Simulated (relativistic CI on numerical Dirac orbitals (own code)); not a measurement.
Sensitivity of the levels of Es69+ to α and to the nuclear radius

Method of calculation: Dirac-Coulomb-Breit CI, separate exchange-only KLI orbitals for each configuration, derivatives by finite differences, unscaled Slater integrals, QED left out (own radial code, finite nucleus).

Configurations in the expansion (outside the closed core [Ar] 3d10): 4s2, 4s.4p, 4p2, 4s.4d, 4s.4f, 4d2, 4p.4d, 4f2. Levels of other configurations are missing.

With x = (α/α₀)² − 1 an excitation energy changes as ω = ω₀ + qx; K = 2q/ω₀ is the relative enhancement. Terms are leading LS components, so labels can repeat. The field-shift factor is F = δν/δ⟨r²⟩ for the transition from the lowest level.

Lowest level 4s2 1S_0.

```tsv
Level	ω₀ (cm⁻¹)	q (cm⁻¹)	F (GHz/fm²)
4s.4p 3P°_0	1244363	398300	-25800
4s.4p 3P°_1	1346699	423300	-25900
4p2 3P_0	2818161	858900	-51800
4s.4p 3P°_2	5107011	6.133e+06	-30300
4s.4p 1P°_1	5316438	6.121e+06	-30200
4p2 3P_1	6593152	6.56e+06	-56300
4p2 1D_2	6607161	6.544e+06	-55100
4s.4d 3D_1	7137342	6.291e+06	-30100
4s.4d 3D_2	7207907	6.32e+06	-31100
4s.4d 3D_3	7896966	7.098e+06	-30100
4s.4d 1D_2	8005042	7.107e+06	-30500
4p.4d 3F°_2	8442890	6.711e+06	-56200
4p.4d 3D°_1	8670500	6.731e+06	-56200
4p.4d 3P°_2	9327126	7.53e+06	-56200
4p.4d 3F°_3	9334084	7.528e+06	-55600
4s.4f 3F°_2	9960915	7.082e+06	-29900
4s.4f 3F°_3	9976978	7.107e+06	-30000
4s.4f 3F°_4	10187888	7.309e+06	-29800
4s.4f 1F°_3	10251913	7.34e+06	-30500
4p2 3P_2	10485440	1.226e+07	-60600
4p2 1S_0	10590904	1.227e+07	-60700
4p.4d 3D°_2	12399218	1.244e+07	-60600
4p.4d 3P°_0	12440565	1.244e+07	-60600
```

At this charge energies of transitions that change n are usually good to better than 1 %, and those within a shell (Δn = 0) to a few per cent.

(1) Which transition from the lowest level has the largest |K|?

## Answers

(1) 4s.4p 3P°_2 at 5107011 cm⁻¹, K = 2.4.
